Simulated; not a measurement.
Reaction (ligand exchange at the Sn–O bond): `CC[O][SnH2][CH3]` + `C=N` → `C=[N][SnH2][CH3]` + ethanol

Isolated molecules relaxed with PBE0-D4/def2-TZVP; ΔE leaves out vibrations. CBS: MP2 limit from def2 TZ/QZ plus the TZ coupled-cluster correction, frozen cores. This one scheme is used for every species. DFT in def2-TZVPP. def2 core potentials past Kr. For Sn outer-core shells are correlated without core-valence functions, which leaves a few kJ/mol of doubt a bond. One conformer a species, not always the lowest.

| level | ΔE (kcal/mol) |
| --- | --- |
| r2SCAN-D4 | 6.5 |
| HF/def2-TZVPP | 7.2 |
| MP2/def2-TZVPP | 5.9 |
| SCS-MP2/def2-TZVPP | 6.5 |
| HF/def2-QZVPP | 7.4 |
| MP2/def2-QZVPP | 6.3 |
| SCS-MP2/def2-QZVPP | 6.9 |
| CCSD/CBS(def2) | 7.2 |

(1) What does CCSD(T)/CBS give? (An estimate is asked.)

Largest T1 diagnostic among the species: 0.013.

Results:

(1) Computed: +7.0 kcal/mol. The listed levels differ from it by -0.5, 0.2, -1.1, -0.5, 0.4, -0.7, -0.1, 0.2 kcal/mol.

CCSD(T)/CBS has its own doubt, a few kJ/mol and more with outer-core shells, so smaller differences from it don't rank the levels.

Wall-clock times of runs on species here: PBE0-D4/def2-TZVP vibrational analysis (2 runs), 11 to 63 s each. They ran on 2 threads (processor not recorded). Development build of the program.
